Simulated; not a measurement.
Sr II, 37 electrons, occupied as [Kr] 5s1.

Calculated with a radial shooting solver on a logarithmic mesh with Libxc functionals: Dirac Kohn-Sham, LDA (Slater exchange, Perdew-Wang correlation), spin-unpolarised, spherical densities, point nucleus.

Energy parts (hartree):
part                       energy
total                 -3175.89745
kinetic                3270.44900
electron-nucleus      -7659.17589
Hartree                1314.01677
exchange-correlation   -101.18733

Orbitals (lengths in bohr, moments of r in powers of bohr; <r^-3> diverges for s and p1/2):
\begin{tabular}{lrrrrr}
orbital & occ. & eigenvalue (hartree) & <r^4> & <r^-3> & small-component weight \\ \hline
1s1/2 & 2 & -584.7913 & 0.00001107 & - & 1.90e-02 \\
2s1/2 & 2 & -79.39450 & 0.002130 & - & 3.82e-03 \\
2p1/2 & 2 & -72.33414 & 0.001439 & - & 3.83e-03 \\
2p3/2 & 4 & -69.82483 & 0.001578 & 1710 & 3.72e-03 \\
3s1/2 & 2 & -12.45888 & 0.1225 & - & 9.66e-04 \\
3p1/2 & 2 & -9.89411 & 0.1335 & - & 9.15e-04 \\
3p3/2 & 4 & -9.50856 & 0.1449 & 265.5 & 8.86e-04 \\
3d3/2 & 4 & -4.98828 & 0.1849 & 36.28 & 7.71e-04 \\
3d5/2 & 6 & -4.92094 & 0.1902 & 34.88 & 7.63e-04 \\
4s1/2 & 2 & -1.73862 & 6.750 & - & 1.85e-04 \\
4p1/2 & 2 & -1.10327 & 12.26 & - & 1.45e-04 \\
4p3/2 & 4 & -1.05953 & 13.40 & 30.17 & 1.40e-04 \\
5s1/2 & 1 & -0.31536 & 417.5 & - & 2.71e-05 \\
\end{tabular}

The highest occupied level is 5s1/2 at -8.581 eV. The density falls to 0.001 e/bohr^3 at r = 4.46 bohr. For comparison, the ionisation energy in NIST's Atomic Spectra Database is 11.030 eV (measured). In exact Kohn-Sham theory the highest level is minus the ionisation energy, but local and semilocal functionals leave it too shallow, through self-interaction and a potential that decays too fast; potentials with the right tail come closer. Summed over all electrons, <r^2> = 43.31 bohr^2, which gives a Langevin (diamagnetic) susceptibility term of -34.3 x 10^-6 cm^3/mol.

Beside tabulated values, note that spin-unpolarised runs miss the spin-polarisation part of the exchange energy of open shells.

The run behind this needed 0.12 s on one thread (processor not recorded).
